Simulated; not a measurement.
The actinium ion Ac2+ inside a hard spherical wall (all orbitals vanish at R), configuration held at [Rn] 7s1 and not refilled when levels cross. Calculated with a radial shooting solver on a logarithmic mesh with Libxc functionals: scalar-relativistic Kohn-Sham, LDA (Slater exchange, VWN5 correlation), spin-unpolarised, spherical densities, finite nucleus; Fermi nuclear charge, rms radius 5.6697 fm. Eigenvalues in eV, with the zero of energy where the potential of the charges vanishes at infinity; a dash marks a level that is unbound or too diffuse for the functional's potential to be trusted. A positive occupied level is held by the wall or, in an anion where self-interaction has pushed it up, behind a barrier. The pressure on the wall is -dE/dV.

R (bohr) = free: E (hartree) -25677.8538; kinetic (hartree) 29765.809; e(5d) -94.455; e(6s) -54.836; e(6p) -34.039; e(7s) -14.957; e(6d, empty) -14.551; e(7p, empty) -10.396; pressure (GPa) 0
R (bohr) = 20: E (hartree) -25677.8538; kinetic (hartree) 29765.809; e(5d) -94.455; e(6s) -54.836; e(6p) -34.039; e(7s) -14.957; e(6d, empty) -14.551; e(7p, empty) -10.396; pressure (GPa) < 0.0001
R (bohr) = 15: E (hartree) -25677.8538; kinetic (hartree) 29765.809; e(5d) -94.455; e(6s) -54.836; e(6p) -34.039; e(7s) -14.957; e(6d, empty) -14.551; e(7p, empty) -10.396; pressure (GPa) < 0.0001
R (bohr) = 12: E (hartree) -25677.8538; kinetic (hartree) 29765.809; e(5d) -94.455; e(6s) -54.836; e(6p) -34.038; e(7s) -14.957; e(6d, empty) -14.550; e(7p, empty) -10.393; pressure (GPa) < 0.0001
R (bohr) = 8: E (hartree) -25677.8518; kinetic (hartree) 29765.833; e(5d) -94.380; e(6s) -54.766; e(6p) -33.972; e(7s) -14.861; e(6d, empty) -14.485; e(7p, empty) -10.029; pressure (GPa) 0.109
R (bohr) = 3.5: E (hartree) -25676.6238; kinetic (hartree) 29772.264; e(5d) -86.201; e(6s) -47.965; e(6p) -26.741; e(7s) 11.083; e(6d, empty) -1.851; e(7p, empty) 28.976; pressure (GPa) 400
R (bohr) = 2.5: E (hartree) -25669.8756; kinetic (hartree) 29800.765; e(5d) -66.452; e(6s) -27.505; e(6p) 0.121; e(7s) 93.122; e(6d, empty) 39.971; e(7p, empty) 128.58; pressure (GPa) 6170

Run times: 7 timed runs behind this needed 0.14 to 0.16 s of wall time each (median 0.15 s), on one thread (processor not recorded).
